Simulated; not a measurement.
Reactions of H$_{3}$NOS$_{2}$W, SMILES `[NH2][W]([OH])(=[S])=[S]`.

Gas-phase electronic energies from the program, PBE0-D4/def2-TZVP geometries. CCSD(T)/CBS adds triple-zeta CCSD(T) − MP2 to the extrapolated MP2 energy (def2 sets, frozen cores). This one scheme is used for every species. Functionals use def2-TZVPP. Elements past krypton have def2 core potentials. For Ge, In, W outer-core shells are correlated without core-valence functions, which leaves a few kJ/mol of doubt a bond. Scalar relativity is left out up to krypton. One conformer a species, not always the lowest.

```csv
reaction,r2SCAN-D4 (kJ/mol),HF/CBS(def2) (kJ/mol)
`[NH2][W]([OH])(=[S])=[S]` + H₂O → `[OH][W]([OH])(=[S])=[S]` + NH₃,-25,-24
`[NH2][W]([OH])(=[S])=[S]` + H–F → `[OH][W]([F])(=[S])=[S]` + NH₃,-51,-49
`[NH2][W]([OH])(=[S])=[S]` + HCl → `[NH2][W](=[S])(=[S])[Cl]` + H₂O,-32,-26
`[NH2][W]([OH])(=[S])=[S]` + `[CH3][AlH][C](=O)S` → `[CH3][W]([NH2])(=[S])=[S]` + `O=[C](S)[AlH][OH]`,-33,-47
`[NH2][W]([OH])(=[S])=[S]` + `[CH3][In]([NH2])[Cl]` → `[OH][W](=[S])(=[S])[Cl]` + `[CH3][In]([NH2])[NH2]`,81,101
`[NH2][W]([OH])(=[S])=[S]` + `C[CH2][GeH2][CH3]` → `[CH3][W]([OH])(=[S])=[S]` + `[CH3][GeH2][CH2]N`,127,119
`[NH2][W]([OH])(=[S])=[S]` + HCl → `[OH][W](=[S])(=[S])[Cl]` + NH₃,-51,-43
`[NH2][W]([OH])(=[S])=[S]` + CH₄ → `[CH3][W]([OH])(=[S])=[S]` + NH₃,92,87
`[NH2][W]([OH])(=[S])=[S]` + `CNC` → `C[N](C)[W]([OH])(=[S])=[S]` + NH₃,-18,7
`[NH2][W]([OH])(=[S])=[S]` + CH₄ → `[CH3][W]([NH2])(=[S])=[S]` + H₂O,115,110
```

(1) Give the CCSD(T)/CBS values in the same order. (Estimate.)

Largest T1 diagnostic: 0.023, for `[OH][W]([OH])(=[S])=[S]`.

Answers

(1) The program gave: -14, -32, -40, -46, 75, 123, -48, 83, -24, 96 kJ/mol.

Wall-clock times of runs on species here (2 to 14 atoms): PBE0-D4/def2-TZVPP single point (20 runs), 0.15 to 5.5 s each on 2 to 4 threads, plus one NVIDIA H100 GPU for one of the runs; CCSD(T)/def2-TZVPP single point (20 runs), 0.25 s to 11 min each on 2 to 4 threads, plus one NVIDIA H100 GPU for one of the runs. They ran on various AMD EPYC and Arm Neoverse processors (where recorded). Some hosts and some GPUs were shared with other jobs. The program was a development build.
